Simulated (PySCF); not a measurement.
- shielding tensors at PBE0/pcSseg-1 (GIAO)
- GFN2-xTB structure
- run in PySCF 2.14.0 with density-fitted response routines
- non-relativistic Hamiltonian, a single conformation, averaged over atoms made equivalent by symmetry, fast rotation or ring inversion, isolated molecule

δ = σ(ref) − σ, references computed at the same level: TMS for ¹H (31.72 ppm), ¹³C (186.93 ppm). Acid and N–H amide carbonyl carbons lie up to 10 ppm further downfield in solution (hydrogen bonding). Shifts are as computed. Against solution values, carbons near 30 ppm lie about +3 ppm off and those near 130 ppm about +5 ppm; carbons on Cl a further +6 ppm. Of 1211 compounds with measured shifts, 218 miss one by over three times the rms of a fit or turn the order of signals round; such compounds aren't used in these exercises. Groups on amide-type nitrogens are kept apart (slow C–N rotation). Carbons bonded to Cl come out too deshielded. OH and NH positions are gas-phase values without hydrogen bonding to other molecules.

**Question.** Order these molecules by the shift of their most deshielded carbon-bound hydrogen, lowest δ first.
A. C#C/C(Cl)=C\C(N)=O
B. C=C/C=C\C/C=C/C
C. F[C@H]1CCC=NC1

**Answer.** A (6.18 ppm, hydrogen on an α carbon of a C=C–C=O unit), B (7.03 ppm, hydrogen on an alkene CH), C (7.77 ppm, hydrogen on a C=N carbon).

**Question.** How many ¹³C and ¹H signals does each give (equivalence by symmetry and fast rotation, but not about amide C–N or C=N bonds)? `F[C@H]1CCC=NC1`, `C=C/C=C\C/C=C/C`, `C#C/C(Cl)=C\C(N)=O`, `CCC1=CCC=CC1`

**Answer.** F[C@H]1CCC=NC1: 5 C, 8 H; C=C/C=C\C/C=C/C: 8 C, 9 H; C#C/C(Cl)=C\C(N)=O: 5 C, 4 H; CCC1=CCC=CC1: 8 C, 7 H.

Run times: 4 timed runs behind this (PBE0/pcSseg-1 NMR shielding; inputs of 12 to 20 atoms) took 16 to 29 s of wall time each, on one thread of Arm Neoverse V2 (where recorded). Some hosts were shared with other jobs, which can slow a run.
